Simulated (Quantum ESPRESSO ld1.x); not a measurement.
The numbers below are computed, except where a source is named.
Spin polarisation of the 5f7 shell in the curium ion Cm+. Start: [Rn] 5f(up 3.5, down 3.5) 7s2; electrons of 5f are moved from spin down to spin up, other shells keep equal spins. Code: ld1.x of Quantum ESPRESSO 7.5. Model: scalar-relativistic Kohn-Sham, LDA (Slater exchange, VWN5 correlation), spin-polarised, spherical densities, point nucleus. Estimate the energy gained and the exchange splitting at a moment of 7 Bohr magnetons.

Answer. At moment 7 the spin-polarisation energy is -6.565 eV and the 5f exchange splitting 3.758 eV, that is 0.537 eV per Bohr magneton; E = -I m^2/4 would give I = 0.536 eV.

Run times: two timed runs behind this took 1.1 s of wall time each, on one thread (processor not recorded).
